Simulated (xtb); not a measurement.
C5H7F, SMILES [C@@H](CC#C)(F)C. All values are semi-empirical tight-binding results from xtb (GFN2-xTB unless named), good for trends rather than for accurate numbers. Geometry optimised at GFN2-xTB. The structure was generated by enumeration; whether it is a known compound was not checked. The values are those of a single conformer.

Computed properties:
- orbital gap = 6.91 eV
- dipole moment = 2.46 D
- zero-point energy = 64.6 kcal/mol
- G − E(el) at 298.15 K (modified RRHO) = 45.3 kcal/mol
- static polarisability (D4 model) = 58.5 bohr³
- solvation energy, GFN2-xTB/ALPB(water) = -3.3 kcal/mol
- solvation energy, GFN2-xTB/ALPB(thf) = -6.4 kcal/mol

Computed IR lines (harmonic; lines under 4 % of the strongest left out, lines within 3 cm⁻¹ merged):
ν (cm⁻¹): 70 (w), 349 (w), 411 (w), 590 (w), 642 (m), 685 (m), 836 (m), 900 (w), 936 (m), 981 (w), 1070 (s), 1088 (m), 1146 (s), 1191 (m), 1273 (s), 1310 (m), 1400 (m), 1429 (w), 1485 (w), 2298 (m), 2889 (vs), 2959 (m), 2970 (m), 3047 (m), 3050 (s), 3400 (w) (against the strongest line: vs over 80 %, s over 45 %, m over 15 %, w over 4 %, vw less)
